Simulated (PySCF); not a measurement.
**Property card for [RuCp(CO)2(H2S)]+, `[O+]#[C-]->[Ru+2]1234(<-[SH2])(<-[C-]#[O+])<-[cH]5[cH]->1[cH]->2[cH-]->3[cH]->45`**

Species: [RuCp(CO)2(H2S)]+, C7H7O2RuS (charge +1 and singlet state).
Bonds: Ru1–C2, Ru1–C3, Ru1–C4, Ru1–C5, Ru1–C6, Ru1–C12, Ru1–C14, Ru1–S16, C2–C3, C2–C6, C3–C4, C4–C5, C5–C6, C12–O13, C14–O15. Hydrogens: H7 on C2; H8 on C3; H9 on C4; H10 on C5; H11 on C6; H17, H18 on S16.

PBE0-D3(BJ)/def2-SVP geometry optimisation, gas phase, def2 core potentials past Kr (PySCF):

```
Rotational constants A, B, C : 0.972, 0.767, 0.756 GHz
```

CAM-B3LYP/def2-SVPD ground state and vertical TDDFT (core frozen in the response) (PySCF):

```
HOMO energy                              : -13.01 eV
LUMO energy                              : -4.77 eV
HOMO–LUMO gap                            : 8.24 eV
Lowest singlet excitation                : 3.95 eV (314 nm, f = 0.001)
Lowest triplet excitation (Tamm–Dancoff) : 3.46 eV
Static isotropic polarisability          : 124.3 au
```

**PBE0/pcSseg-1 (def2-TZVP on Ru) ground state and GIAO shieldings (PySCF)**

```
Lowest Mulliken atomic charge                       : -0.65 e on Ru1
Highest Mulliken atomic charge                      : +0.37 e on C12/C14
13C chemical shifts (computed TMS as zero) by class : 217.1 (C12/C14), 93.6 (C2/C3/C4/C5/C6) ppm
1H chemical shifts (computed TMS as zero) by class  : 5.51 (H7/H8/H9/H10/H11), 2.59 (H17/H18) ppm
Mayer bond orders between heavy atoms               : Ru1–C2 0.48, Ru1–C3 0.48, Ru1–C4 0.44, Ru1–C5 0.50, Ru1–C6 0.44, Ru1–C12 1.07, Ru1–C14 1.07, Ru1–S16 0.75, C2–C3 1.09, C2–C6 1.18, C3–C4 1.18, C4–C5 1.10, C5–C6 1.10, C12–O13 2.28, C14–O15 2.28
```

Monoisotopic mass of the ion (most abundant isotopes, electron mass counted): 256.9205 u.

The 10 singlets span 3.95 to 5.89 eV, and their oscillator strengths add up to 0.07. The largest Löwdin shares of the HOMO are 0.49 on Ru1, 0.09 on C3, 0.07 on C2 and 0.06 on C6. The largest Löwdin shares of the LUMO are 0.41 on Ru1, 0.17 on S16, 0.06 on C2 and 0.05 on C3. The polarisability is 18.42 Å³ as a volume (1 au = 0.148185 Å³). The vertical singlet–triplet gap S1 − T1 is 0.49 eV (TDDFT singlet less Tamm–Dancoff triplet; S1: HOMO→LUMO, weight 0.82; T1: HOMO→LUMO, weight 0.85). The rotational constants are those of a nearly prolate symmetric top.

Geometry: PBE0-D3(BJ)/def2-SVP; no solvent or vibrations. Atoms past krypton carry effective core potentials; spin–orbit coupling is left out. Atoms bound to Ru lack the heavy atom's spin–orbit term in their shielding, so their NMR values are less reliable. NMR classes are plain means over equivalent atoms (diastereotopic ones count apart unless rotation or inversion swaps them), as if these changed places fast; in this geometry the members of some classes differ.

Wall times with 18 atoms in the input: PBE0/pcSseg-1 Ru:def2-TZVP NMR shielding, 3.3 min; TDDFT CAM-B3LYP/def2-SVPD, 5.9 min; PBE0-D3(BJ)/def2-SVP geometry optimisation, 25 min. They ran on one thread of AMD EPYC. The times give a sense of scale, and aren't a controlled comparison. The hosts were shared, so the times are rough.
